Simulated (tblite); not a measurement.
C$_{4}$H$_{10}$N, doublet, at a GFN2-xTB geometry; tblite with GFN1-xTB.

tblite was given this input:
```
$ tblite run mol.xyz --method gfn1 --charge 0 --spin 1 --grad --json tblite.json --no-restart

# file mol.xyz
15

C      0.19015195     1.21024700    -0.90299999
C      0.03242255     0.04208387     0.08152079
C      0.52550450    -1.26421204    -0.61543363
C     -1.44634897    -0.16396132     0.45490665
N      0.77388566     0.15688990     1.26245358
H     -0.40178292     1.04011783    -1.79922751
H     -0.14568609     2.13415615    -0.43541975
H      1.23304723     1.32920529    -1.19355765
H      0.43150083    -2.09978383     0.07115875
H     -0.08013764    -1.44392391    -1.49952948
H      1.56825145    -1.15958780    -0.90388770
H     -1.52798287    -0.95846955     1.19019740
H     -1.84204757     0.74969235     0.89091934
H     -2.02909234    -0.42089903    -0.42560978
H      1.56635023     0.78631822     1.15981821
```

### Question
Predict the main parts of the log of this tblite run.

### Answer

```
xTB calculator
 | screened Coulomb repulsion
 | Coulomb electrostatics
 |  * isotropic Klopman-Ohno-Mataga-Nishimoto electrostatics
 |  * onsite third-order electrostatics
 | DFT-D3(BJ) dispersion correction

halogen bonding energy    0.0000000000000E+00 Eh
repulsion energy          2.1915735000391E-01 Eh
dispersion energy        -5.1635661105349E-03 Eh
number of electrons       3.1000000000000E+01 e
integral cutoff           1.9731147476801E+01 bohr

------------------------------------------------------------
  cycle        total energy    energy error   density error
------------------------------------------------------------
      1     -16.89897697351  -1.7112971E+01   5.6283320E-01
      2     -16.98375217132  -8.4775198E-02   3.2905480E-01
      3     -16.98536171145  -1.6095401E-03   9.9159752E-02
      4     -16.98669052163  -1.3288102E-03   7.1236149E-03
      5     -16.98676688783  -7.6366206E-05   1.7217013E-03
      6     -16.98676974902  -2.8611848E-06   6.1830898E-04
      7     -16.98677013237  -3.8335659E-07   6.5785475E-05
      8     -16.98677014630  -1.3930187E-08   1.4600477E-05
------------------------------------------------------------

electronic energy        -1.7200763930197E+01 Eh
total energy             -1.6986770146304E+01 Eh

Post processing:
 | Mayer-Wiberg bond orders

[Info] Tight-binding results written to 'tblite.txt'
[Info] JSON dump of results written to 'tblite.json'
```
